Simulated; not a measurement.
Reactions of CH$_{4}$FNOSi (`C=N[SiH](O)F`).

Program: an electronic-structure code. Geometries: PBE0-D4/def2-TZVP. ΔE: electronic, gas phase. CBS: MP2 limit from def2 TZ/QZ plus the TZ coupled-cluster correction, frozen cores. This one scheme is used for every species. DFT in def2-TZVPP. For Br, Ga, Ge outer-core shells are correlated without core-valence functions, which leaves a few kJ/mol of doubt a bond. Scalar relativity is left out up to krypton. Each species was taken in one conformer, which may not be the lowest.

```json
{"reaction": "`C=N[SiH](O)F` + `N=CCCl` → `O[SiH](F)CCl` + `C=NC=N`", "ωB97M-V (kJ/mol)": "44", "MP2/CBS(def2) (kJ/mol)": "49", "r2SCAN-D4 (kJ/mol)": "40", "CCSD(T)/CBS(def2) (kJ/mol)": "46"}
{"reaction": "`C=N[SiH](O)F` + `C[N]([GeH3])[SiH2]O` → `CN([SiH2]O)[SiH](O)F` + `C=[N][GeH3]`", "ωB97M-V (kJ/mol)": "-16", "MP2/CBS(def2) (kJ/mol)": "-13", "r2SCAN-D4 (kJ/mol)": "-19", "CCSD(T)/CBS(def2) (kJ/mol)": "-14"}
{"reaction": "`C=N[SiH](O)F` → `F[SiH]1NCO1`", "ωB97M-V (kJ/mol)": "32", "MP2/CBS(def2) (kJ/mol)": "34", "r2SCAN-D4 (kJ/mol)": "32", "CCSD(T)/CBS(def2) (kJ/mol)": "39"}
{"reaction": "`C=N[SiH](O)F` → `C=NO` + `F[SiH]`", "ωB97M-V (kJ/mol)": "528", "MP2/CBS(def2) (kJ/mol)": "576", "r2SCAN-D4 (kJ/mol)": "547", "CCSD(T)/CBS(def2) (kJ/mol)": "543"}
{"reaction": "`C=N[SiH](O)F` + HBr → `C=N[SiH](O)Br` + H–F", "ωB97M-V (kJ/mol)": "55", "MP2/CBS(def2) (kJ/mol)": "41", "r2SCAN-D4 (kJ/mol)": "55", "CCSD(T)/CBS(def2) (kJ/mol)": "49"}
{"reaction": "`C=N[SiH](O)F` + H–F → `C=N[SiH](F)F` + H₂O", "ωB97M-V (kJ/mol)": "-41", "MP2/CBS(def2) (kJ/mol)": "-39", "r2SCAN-D4 (kJ/mol)": "-41", "CCSD(T)/CBS(def2) (kJ/mol)": "-40"}
{"reaction": "`C=N[SiH](O)F` + `[GaH3]` → `C=N[SiH](O)[GaH2]` + H–F", "ωB97M-V (kJ/mol)": "163", "MP2/CBS(def2) (kJ/mol)": "155", "r2SCAN-D4 (kJ/mol)": "160", "CCSD(T)/CBS(def2) (kJ/mol)": "152"}
```

Largest T1 diagnostic: 0.015, for `F[SiH]`.

Wall-clock times of runs on species here (2 to 15 atoms): PBE0-D4/def2-TZVPP single point (17 runs), 0.15 to 7.5 s each on 2 to 4 threads, plus one NVIDIA H100 GPU for 2 of the runs; PBE0-D4/def2-TZVP vibrational analysis (14 runs), 0.8 s to 5.1 min each on 2 to 4 threads, plus one NVIDIA H100 GPU for one of the runs. They ran on various AMD EPYC, Arm Neoverse and Intel Xeon processors (where recorded). Some hosts and some GPUs were shared, and the program was a development build.
